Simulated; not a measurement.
The numbers below are computed, except where a source is named.
Ac10+, configuration [Xe] 4f14 5d10 6s1. Code: a radial shooting solver on a logarithmic mesh with Libxc functionals. Model: scalar-relativistic Kohn-Sham, BLYP, spin-polarised, spherical densities, finite nucleus; open shells are filled with parallel spins first (spin-orbit coupling, left out, can overturn this in heavy ions); Fermi nuclear charge, rms radius 5.6697 fm.

Normalised radial functions P(r) = r R(r), r in bohr:

```
   r/bohr * 5s down, o 5d down, + 6s down (the largest magnitude, 1.44, reaches the edge; | marks zero, & curves that meet)
 0.001329                             o+ *
 0.001759                             o +*
 0.002346                             o + *
 0.003129                             o +  *
  0.00414                             o  + *
 0.005521                             o  + *
 0.007306                             o +  *
 0.009744                             o + *
  0.01289                             o+*
   0.0172                            *+o
  0.02293                         * + |o
  0.03035                      *   +  | o
  0.04047                     *   +   |   o
  0.05355                        *  + |     o
  0.07142                             |+*     o
  0.09526                             |    +   &
    0.126                             |    +o   *
   0.1681                            o+*
   0.2224                 *  o  +     |
   0.2967              *  o    +      |
   0.3957                       o     * +
   0.5236                             |       o  +        *
   0.6983                             |       +           o      *
   0.9239                       +     |                  *  o
    1.232           +                 |      *       o
     1.63            +                | *    o
    2.175                    +        * o
      2.9                           + &
    3.838                             &
```

5s down: eigenvalue -391.33 eV, 4 radial nodes at r = 0.0163, 0.0668, 0.173, 0.394 bohr, <r> = 0.711 bohr, 90 % of the charge inside 1.00 bohr. 5d down: eigenvalue -206.21 eV, 2 radial nodes at r = 0.163, 0.451 bohr, <r> = 0.933 bohr, 90 % of the charge inside 1.35 bohr. 6s down (empty): eigenvalue -155.40 eV, 5 radial nodes at r = 0.0163, 0.0666, 0.171, 0.378, 0.825 bohr, <r> = 1.45 bohr, 90 % of the charge inside 2.01 bohr.

Timing: the run behind this needed 0.28 s of wall time on one thread (processor not recorded).
